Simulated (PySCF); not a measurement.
Geometries of 2 isomers of C3H3CuN2 (singlet state), from PBE0-D3(BJ)/def2-SVP geometry optimisation, gas phase in PySCF 2.14.0. One conformer each, no zero-point energy, no frequencies.

Question: Which isomer lies lower at this level?
A.
```xyz
9
angstrom
Cu     0.022   -0.001   -2.084
C      0.019   -0.006   -0.235
N      0.016   -0.009    0.928
C      0.010   -0.014    2.335
H     -1.026   -0.037    2.702
H      0.506    0.892    2.712
H      0.545   -0.900    2.706
C      0.022    0.002   -3.962
N      0.020    0.003   -5.127
```
B.
```xyz
9
angstrom
Cu     0.025    0.000   -2.114
N      0.021   -0.003   -0.246
C      0.014   -0.006    0.908
C      0.007   -0.012    2.354
H     -0.915    0.460    2.724
H      0.874    0.547    2.733
H      0.056   -1.046    2.723
C      0.026   -0.004   -3.971
N      0.026   -0.005   -5.136
```

Answer: B. That is `CC#[N]->[Cu][C]#N` (Cu(NCMe)(CN)), 13.8 kcal/mol below the other.

```tsv
SMILES	atoms numbered as above	E (Eh)	relative (kcal/mol)	relative (kJ/mol)	dipole (D)
CC#[N]->[Cu][C]#N	–	-1865.24689	0.0	0.0	13.44
C[N+]#[C-]->[Cu][C]#N	–	-1865.22485	13.8	57.9	12.69
```

Run times: of two timed runs behind this (PBE0-D3(BJ)/def2-SVP geometry optimisation; inputs of 9 atoms), the shorter took 50 s of wall time and the longer 95 s, on one thread of Arm Neoverse N1 or Arm Neoverse V1. The hosts were shared with other jobs.
